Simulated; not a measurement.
Reactions of `CC[Si]N`.

Program: an electronic-structure code. Geometries: PBE0-D4/def2-TZVP. ΔE: electronic, gas phase. CCSD(T)/CBS adds triple-zeta CCSD(T) − MP2 to the extrapolated MP2 energy (def2 sets, frozen cores). This one scheme is used for every species. Functionals use def2-TZVPP. def2 core potentials past Kr. For Se, Sn outer-core shells are correlated without core-valence functions, which leaves a few kJ/mol of doubt a bond. Scalar relativity is left out up to krypton. Each species was taken in one conformer, which may not be the lowest.

| reaction | CCSD(T)/CBS(def2) (kcal/mol) |
| --- | --- |
| `CC[Si]N` + dimethylamine → `CN(C)[Si]N` + ethane | ? |
| `CC[Si]N` + H–F → `CC[Si]F` + NH₃ | -11.5 |
| `CC[Si]N` + `C=CS` → `C=CSCC` + `N[SiH]` | 6.1 |
| `CC[Si]N` + H₂S → `N[Si]S` + ethane | -27.4 |
| `CC[Si]N` + CH₃SH → `CC[Si]SC` + NH₃ | 0.8 |
| `CC[Si]N` + H₂ → `CC[SiH]` + NH₃ | ? |
| `CC[Si]N` + `[OH][SnH3]` → `C[O][SnH3]` + `C[Si]N` | 11.4 |
| `CC[Si]N` + CH₃OH → `CO[Si]N` + ethane | ? |
| `CC[Si]N` + `[SiH3][SeH]` → `CC[Se][SiH3]` + `N[SiH]` | 8.2 |
| `CC[Si]N` + `NC(O)O` → `COC(N)O` + `C[Si]N` | 8.9 |

(1) Fill in the missing values. (An estimate is asked.)

Largest T1 diagnostic: 0.015, for `N[SiH]`.

Results:

(1) Computed: `CC[Si]N` + dimethylamine → `CN(C)[Si]N` + ethane: -26.4 kcal/mol; `CC[Si]N` + H₂ → `CC[SiH]` + NH₃: +25.3 kcal/mol; `CC[Si]N` + CH₃OH → `CO[Si]N` + ethane: -35.4 kcal/mol.

Wall-clock times of runs on species here (2 to 13 atoms): PBE0-D4/def2-TZVPP single point (25 runs), 0.05 to 6.5 s each on 2 to 4 threads, plus one NVIDIA H100 GPU for one of the runs; PBE0-D4/def2-TZVP vibrational analysis (23 runs), 0.15 s to 4.2 min each on 2 to 4 threads. They ran on various AMD EPYC, Arm Neoverse and Intel Xeon processors (where recorded). Some hosts and some GPUs were shared with other jobs. The program was a development build.
